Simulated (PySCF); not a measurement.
## Highest orbital energy against ionisation energy along group 16

Calculated with PySCF 2.14, no spin-orbit coupling. Each cell gives −ε(HOMO) / ΔSCF in eV; NIST values include spin-orbit coupling, (s) semi-empirical, (t) theoretical.

| species | UHF | LDA | PBE | PBE0 | r2SCAN | NIST (lowest levels) |
| --- | --- | --- | --- | --- | --- | --- |
| O⁺ (aug-cc-pCVTZ-DK with one added diffuse shell each of s, p, d, f type, spin-free X2C) | 36.182 / 34.550 | 26.427 / 35.562 | 26.362 / 35.264 | 28.966 / 35.295 | 27.276 / 35.460 | 35.121 |
| S⁺ (aug-cc-pCVTZ-DK with one added diffuse shell each of s, p, d, f type, spin-free X2C) | 23.451 / 22.708 | 17.876 / 23.388 | 17.916 / 23.309 | 19.483 / 23.375 | 18.453 / 23.508 | 23.338 |
| Te⁺ (aug-cc-pwCVTZ-DK3 with one added diffuse shell each of s, p, d, f type, spin-free X2C) | 18.829 / 18.336 | 14.599 / 18.932 | 14.535 / 18.745 | 15.797 / 18.847 | 14.984 / 18.988 | 18.6 ± 0.4 |
| Po⁺ (aug-cc-pwCVTZ-DK3 with one added diffuse shell each of s, d, f type, spin-free X2C) | 17.929 / 17.476 | 13.920 / 18.056 | 13.818 / 17.838 | 15.028 / 17.942 | 14.265 / 18.073 | 19.3 ± 1.7 (s) |

**Question.** How far is −ε(HOMO) from ΔSCF on average for each method, and why?

**Answer.** UHF 0.83 eV; LDA -5.78 eV; PBE -5.63 eV; PBE0 -4.05 eV; r2SCAN -5.26 eV. Hartree-Fock orbital energies lack relaxation and so exceed the ΔSCF value; semilocal functionals have convex E(N) from self-interaction, so their HOMO lies far too high; exact exchange moves hybrids part of the way back.
